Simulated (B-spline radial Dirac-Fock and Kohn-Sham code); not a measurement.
**X-ray form factors of protactinium in several charge states**

Method: Dirac-Fock densities. Computed with a B-spline atomic structure program.

Configurations: Pa [Rn] 5f2 6d1 7s2; Pa⁺ [Rn] 5f2 7s2; Pa²⁺ [Rn] 5f2 6d1; Pa³⁺ [Rn] 5f2; Pa⁴⁺ [Rn] 5f1; Pa⁵⁺ [Xe] 4f14 5d10 6s2 6p6. The first column is f₀ of Pa, the others are differences from it.

```csv
s (Å⁻¹),Pa,Δ Pa⁺,Δ Pa²⁺,Δ Pa³⁺,Δ Pa⁴⁺,Δ Pa⁵⁺
0,91.000,-1.000,-2.000,-3.000,-4.000,-5.000
0.1,85.041,-0.205,-0.183,-0.617,-1.322,-2.075
0.2,76.101,+0.038,+0.132,+0.212,-0.032,-0.354
0.3,67.809,+0.057,-0.042,+0.033,-0.004,-0.082
0.4,60.755,+0.002,-0.025,-0.033,-0.027,-0.029
0.5,54.832,-0.023,+0.010,-0.018,+0.006,+0.034
0.7,45.241,-0.002,+0.004,+0.003,+0.039,+0.082
0.9,37.931,+0.007,-0.006,0.000,+0.001,+0.004
1.1,32.291,+0.002,-0.002,0.000,-0.018,-0.040
1.4,25.718,-0.002,+0.003,+0.001,-0.008,-0.019
```
